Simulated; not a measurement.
Consider the redistribution: `CB(C)CO` + `OCB(O)O` → 2 `CB(O)CO`.

Isolated molecules relaxed with PBE0-D4/def2-TZVP; ΔE leaves out vibrations. CCSD(T)/CBS is the MP2 limit (def2-TZVPP, def2-QZVPP) plus CCSD(T) − MP2 in def2-TZVPP, frozen cores. Functionals use def2-TZVPP. Each species was taken in one conformer, which may not be the lowest.

```
             level  ΔE (kJ/mol)
           PBE0-D4         16.0
SCS-MP2/def2-TZVPP         14.2
   CCSD/def2-TZVPP         14.6
     MP2/CBS(def2)         17.7
```

Task: What does CCSD(T)/CBS give? (An estimate is asked.)

Result: The calculation gave: +15.9 kJ/mol. The listed levels differ from it by 0.1, -1.7, -1.3, 1.8 kJ/mol.

Largest T1 diagnostic among the species: 0.012.

CCSD(T)/CBS has its own doubt, a few kJ/mol and more with outer-core shells, so smaller differences from it don't rank the levels.

Wall-clock times of runs on species here: CCSD(T)/def2-TZVPP single point (3 runs), 64 s to 6.5 min each. They ran on 4 threads of various Arm Neoverse and Intel Xeon processors. Shared hosts; development build.
